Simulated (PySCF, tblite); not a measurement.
Species: C5H8OS.
Atom-mapped SMILES: `[CH3:1][O:2][C@H:3]1[CH2:4][CH:5]=[CH:6][S:7]1` (hydrogens: H8, H9, H10 on C1; H11 on C3; H12, H13 on C4; H14 on C5; H15 on C6)

Computed with GFN2-xTB (tblite), gas phase: nudged elastic band of 9 images (0 to 8), spring 0.2 eV/Å², climbing image at the end, force threshold 0.05 eV/Å. The top image wasn't refined or checked by frequencies; at this threshold it can lie a kcal/mol or more above the true saddle point of the method.

Path: rotation about C3–O2 (sp3 carbon bound to oxygen, ether oxygen), followed by the dihedral C4–C3–O2–C1.

Image 0 (start, dihedral 173°):
```
atom  x, y, z in Å
C1     -2.413   -0.452   -0.152
O2     -1.080   -0.567   -0.589
C3     -0.131   -0.374    0.401
C4      1.254   -0.699   -0.168
C5      2.000    0.582   -0.370
C6      1.441    1.667    0.141
S7     -0.080    1.405    0.959
H8     -3.039   -0.625   -1.024
H9     -2.607    0.549    0.251
H10    -2.637   -1.196    0.623
H11    -0.379   -0.959    1.299
H12     1.805   -1.357    0.509
H13     1.112   -1.222   -1.116
H14     2.936    0.581   -0.902
H15     1.813    2.674    0.117
```

Image 8 (end, +0.032 eV, dihedral -63°):
```
atom  x, y, z in Å
C1     -1.892   -0.190   -0.472
O2     -1.282   -1.132    0.386
C3     -0.010   -0.825    0.841
C4      1.069   -0.708   -0.251
C5      1.390    0.741   -0.449
C6      0.945    1.556    0.496
S7      0.032    0.784    1.775
H8     -2.872   -0.597   -0.708
H9     -1.323   -0.044   -1.395
H10    -2.009    0.774    0.032
H11     0.220   -1.610    1.565
H12     1.969   -1.243    0.063
H13     0.708   -1.179   -1.168
H14     1.967    1.061   -1.299
H15     1.085    2.619    0.564
```

**Question.** What do the inner images look like?

**Answer.** 
Image 1: +0.022 eV, dihedral -175°
```
atom  x, y, z in Å
C1     -2.375   -0.368   -0.178
O2     -1.050   -0.667   -0.550
C3     -0.101   -0.480    0.445
C4      1.282   -0.727   -0.164
C5      1.939    0.598   -0.395
C6      1.351    1.641    0.168
S7     -0.095    1.271    1.076
H8     -3.003   -0.662   -1.016
H9     -2.485    0.706    0.009
H10    -2.673   -0.917    0.723
H11    -0.317   -1.110    1.320
H12     1.895   -1.347    0.495
H13     1.139   -1.260   -1.107
H14     2.837    0.658   -0.985
H15     1.652    2.671    0.137
```

Image 2: +0.080 eV, dihedral -162°
```
atom  x, y, z in Å
C1     -2.326   -0.288   -0.212
O2     -1.032   -0.773   -0.485
C3     -0.071   -0.576    0.502
C4      1.299   -0.750   -0.162
C5      1.863    0.613   -0.419
C6      1.260    1.613    0.203
S7     -0.098    1.142    1.198
H8     -2.970   -0.695   -0.989
H9     -2.338    0.805   -0.261
H10    -2.684   -0.605    0.773
H11    -0.238   -1.245    1.359
H12     1.976   -1.333    0.467
H13     1.143   -1.291   -1.098
H14     2.710    0.732   -1.071
H15     1.500    2.659    0.172
```

Image 3: +0.158 eV, dihedral -145°
```
atom  x, y, z in Å
C1     -2.267   -0.222   -0.248
O2     -1.052   -0.922   -0.368
C3     -0.043   -0.661    0.568
C4      1.298   -0.763   -0.171
C5      1.782    0.629   -0.438
C6      1.170    1.589    0.237
S7     -0.108    1.032    1.296
H8     -2.943   -0.689   -0.961
H9     -2.130    0.832   -0.512
H10    -2.686   -0.287    0.760
H11    -0.124   -1.354    1.418
H12     2.036   -1.316    0.415
H13     1.119   -1.304   -1.102
H14     2.582    0.799   -1.137
H15     1.361    2.645    0.218
```

Image 4 (top): +0.205 eV, dihedral -123°
```
atom  x, y, z in Å
C1     -2.194   -0.178   -0.288
O2     -1.118   -1.076   -0.172
C3     -0.023   -0.727    0.641
C4      1.270   -0.762   -0.194
C5      1.696    0.648   -0.456
C6      1.093    1.572    0.275
S7     -0.111    0.950    1.387
H8     -2.900   -0.663   -0.959
H9     -1.881    0.779   -0.718
H10    -2.673    0.004    0.680
H11     0.009   -1.433    1.481
H12     2.058   -1.300    0.339
H13     1.061   -1.296   -1.122
H14     2.456    0.856   -1.188
H15     1.253    2.633    0.273
```

Image 5: +0.170 eV, dihedral -101°
```
atom  x, y, z in Å
C1     -2.106   -0.158   -0.332
O2     -1.189   -1.157    0.052
C3     -0.014   -0.772    0.712
C4      1.214   -0.754   -0.220
C5      1.604    0.668   -0.470
C6      1.034    1.562    0.322
S7     -0.087    0.894    1.494
H8     -2.836   -0.660   -0.965
H9     -1.635    0.656   -0.890
H10    -2.613    0.255    0.547
H11     0.116   -1.494    1.526
H12     2.045   -1.288    0.251
H13     0.964   -1.276   -1.146
H14     2.319    0.906   -1.238
H15     1.179    2.625    0.336
```

Image 6: +0.097 eV, dihedral -83°
```
atom  x, y, z in Å
C1     -2.006   -0.153   -0.381
O2     -1.237   -1.168    0.231
C3     -0.009   -0.804    0.778
C4      1.149   -0.744   -0.238
C5      1.505    0.689   -0.477
C6      0.983    1.554    0.379
S7     -0.040    0.847    1.614
H8     -2.789   -0.665   -0.936
H9     -1.419    0.471   -1.060
H10    -2.465    0.483    0.384
H11     0.179   -1.549    1.556
H12     2.016   -1.276    0.166
H13     0.849   -1.249   -1.158
H14     2.162    0.956   -1.286
H15     1.117    2.618    0.407
```

Image 7: +0.046 eV, dihedral -70°
```
atom  x, y, z in Å
C1     -1.916   -0.160   -0.430
O2     -1.266   -1.147    0.345
C3     -0.007   -0.824    0.829
C4      1.092   -0.731   -0.246
C5      1.417    0.712   -0.471
C6      0.946    1.550    0.440
S7      0.013    0.805    1.722
H8     -2.787   -0.647   -0.863
H9     -1.277    0.231   -1.228
H10    -2.242    0.670    0.204
H11     0.212   -1.593    1.573
H12     1.984   -1.263    0.096
H13     0.744   -1.219   -1.159
H14     2.011    1.007   -1.318
H15     1.072    2.615    0.484
```

The largest changes of bonds and angles from start to top: C3–S7 1.865 → 1.838 Å, O2–C3 1.385 → 1.407 Å, C3–C4 1.532 → 1.539 Å, C6–S7 1.747 → 1.753 Å, C1–O2–C3 114.6 → 119.0°, O2–C3–S7 111.4 → 115.1°, O2–C3–H11 110.8 → 107.8°. GFN2-xTB torsional profiles can miss by a kcal/mol or more and can put conformers in the wrong order.

**Question.** What do single points at PBE0/pcSseg-1 (PySCF, no dispersion term) give on some images?

**Answer.** 
| image | GFN2-xTB E (eV) | DFT E (eV) | HOMO (eV) | LUMO (eV) | dipole (D) |
| --- | --- | --- | --- | --- | --- |
| 0 | 0.000 | 0.000 | -6.02 | 0.41 | 1.14 |
| 2 | 0.080 | 0.074 | -6.09 | 0.33 | 0.52 |
| 4 | 0.205 | 0.238 | -6.19 | 0.24 | 0.89 |
| 6 | 0.097 | 0.112 | -6.17 | 0.22 | 1.66 |
| 8 | 0.032 | 0.007 | -6.16 | 0.24 | 2.01 |

Energies count from image 0 at each level. At the GFN2-xTB top the DFT energy is 5.5 kcal/mol against 4.7; the geometries weren't optimised at the DFT level.

What follows is the cost of the whole band run. On Intel Xeon at 2.80 GHz, one thread, no GPU, shared host with 64 logical CPUs at a one-minute load of 4.6, this took 3.4 s and 0.19 GiB of memory at its peak.
